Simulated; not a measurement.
`F[CH]([SiH3])[AlH][SH]` + `OB[SiH3]` → `[OH][AlH][SH]` + `FC([SiH3])B[SiH3]`  (redistribution)

Program: an electronic-structure code. Geometries: PBE0-D4/def2-TZVP. ΔE: electronic, gas phase. CCSD(T)/CBS is the MP2 limit (def2-TZVPP, def2-QZVPP) plus CCSD(T) − MP2 in def2-TZVPP, frozen cores. DFT in def2-TZVPP. B3LYP here is the variant with VWN-RPA as its local correlation; programs differ in this. One conformer a species, not always the lowest.

```tsv
level	ΔE (kcal/mol)	difference from CCSD(T)/CBS
PBE-D4	-6.7	0.0
r2SCAN-D4	-8.1	-1.4
PBE0-D4	-6.7	0.0
B3LYP-D4	-5.6	1.1
ωB97X-V	-5.6	1.1
B2PLYP	-5.6	1.1
r2SCAN	-8.0	-1.3
PBE0	-6.1	0.6
HF/def2-TZVPP	-2.9	3.8
MP2/def2-TZVPP	-7.6	-0.9
SCS-MP2/def2-TZVPP	-6.2	0.5
MP2/def2-QZVPP	-7.9	-1.2
SCS-MP2/def2-QZVPP	-6.4	0.3
HF/CBS(def2)	-3.1	3.6
MP2/CBS(def2)	-8.1	-1.4
CCSD/CBS(def2)	-6.3	0.4
CCSD(T)/CBS	-6.7	0
```

Largest T1 diagnostic among the species: 0.014.

The D4 term adds −1.1 kcal/mol with B3LYP and −0.6 kcal/mol with PBE0; it sums over pairs of atoms, weighted by their polarisabilities, and B3LYP, whose exchange is more repulsive, gets the larger term. In def2-TZVPP, CCSD(T) changes the Hartree–Fock value by −3.3 kcal/mol (the triples alone add −0.4 kcal/mol) and MP2 changes it by −4.7 kcal/mol.

CCSD(T)/CBS has its own doubt, a few kJ/mol and more with outer-core shells, so smaller differences from it don't rank the levels.

Wall times of runs on species here (6 to 13 atoms): PBE-D4/def2-TZVPP single point (4 runs), 1.6 to 3.6 s each; r2SCAN-D4/def2-TZVPP single point (4 runs), 3.6 to 5.5 s each; MP2/def2-QZVPP single point (4 runs), 7.5 to 33 s each; CCSD(T)/def2-TZVPP single point (4 runs), 15 s to 3 min each. They ran on 2 to 4 threads of various Arm Neoverse and Intel Xeon processors (where recorded). Some hosts were shared, and the program was a development build.
